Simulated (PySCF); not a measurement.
**Gas-phase XPS of Ga(NHMe2)F3, computed**

Species: Ga(NHMe2)F3, C₂H₇F₃GaN.
Z-matrix (Å and degrees, PBE0-D3(BJ)/def2-SVP geometry), rows numbered from 1:
```
Ga
N   1  2.0392
C   2  1.4695  1  109.17
C   2  1.4697  1  109.14  3  -125.01
H   2  1.0219  1  106.34  3   117.47
H   3  1.0980  2  108.79  1    59.25
H   3  1.0984  2  108.38  1   -58.36
H   3  1.1013  2  111.44  1  -179.19
H   4  1.1013  2  111.44  1   179.92
H   4  1.0978  2  108.82  1   -58.26
H   4  1.0986  2  108.37  1    59.34
F   1  1.7579  2  101.17  3   -59.15
F   1  1.7580  2  101.73  3   179.56
F   1  1.7611  2   99.06  3    60.29
```

Theory: PySCF 2.14.0, delta-SCF UKS SCAN, pcX-2 on the ionised atom, pcseg-1 elsewhere, spin-free X2C. Binding energies are ΔSCF values: E(core-ionised, relaxed orbitals) − E(ground state) at a fixed geometry, referred to the vacuum level.

Q: Give the core binding energies atom by atom.

A: 
```tsv
atom(s)	bonded to	level	binding energy (eV)	count
N2	2 C, H and Ga	N 1s	407.58	1
C3/C4	N and 3 H	C 1s	292.86	2
F12/F13/F14	Ga	F 1s	690.82	3
```

Q: Which effective nuclear charge Zeff reproduces each element's mean 1s value in the hydrogen-like formula E = 13.606 eV × Zeff²?

A: C (Z = 6): mean 292.9 eV, Zeff = 4.64, Z − Zeff = 1.36; N (Z = 7): mean 407.6 eV, Zeff = 5.47, Z − Zeff = 1.53; F (Z = 9): mean 690.8 eV, Zeff = 7.13, Z − Zeff = 1.87. Means run over the listed sites, weighted by atom count.

Q: Which photon wavelength matches the F 1s of F12/F13/F14 threshold?

A: λ = hc/E = 12398.42 eV Å / 690.82 eV = 17.947 Å.

Topologically equivalent atoms share the value of their first member; where this conformer doesn't relate them by symmetry, their own values could differ. No level of gallium is listed. Geometry: PBE0-D3(BJ)/def2-SVP; no solvent, vibrations or thermal averaging.

Cost: the PySCF run behind this (14 atoms in its input) took 30 s (wall time) on one thread of Arm Neoverse V1, with a peak memory of 0.62 GiB. The host was shared with other jobs.
